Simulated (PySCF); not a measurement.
**Question.** What does the PBE0-D3(BJ)/def2-SVP structure of cis-NiI2(CO)2 (`[O+]#[C-]->[Ni]([I])([I])<-[C-]#[O+]`) [triplet] look like in three dimensions? (Triplet state.)

**Answer.** 
```
atom  x, y, z in Å
Ni1    0.4151    0.4174    0.1362
I2     1.5417    1.1854   -1.9469
I3     0.4021    0.8295    2.5888
C4    -1.4511    0.6451   -0.3236
O5    -2.5163    0.9011   -0.5820
C6     0.7076   -1.4960    0.0419
O7     0.9928   -2.5845    0.0170
```

Any rigid rotation of these coordinates is as good. Atoms count from 1 in this order. Ni1 (nickel bonded to 2 C and 2 I) has angles from 101.3° to 140.9°.

Bonds between heavy atoms (Å): Ni1–I2 2.490, Ni1–I3 2.487, Ni1–C4 1.935, Ni1–C6 1.938, C4–O5 1.126, C6–O7 1.126.

Method used: PySCF 2.14.0, PBE0-D3(BJ)/def2-SVP geometry optimisation, gas phase, def2 core potentials past Kr.

Point group: C2v (every atom within 0.08 Å of its image). PBE0-D3(BJ)/def2-SVP frequencies: not computed here. ⟨S²⟩ = 2.013 (exact for a triplet: 2.00).

Time and hardware: the PBE0-D3(BJ)/def2-SVP geometry optimisation behind this (7 atoms in its input) took 6.8 min (wall time) on one thread of Arm Neoverse V1, with a peak memory of 0.68 GiB. The host was shared with other jobs.
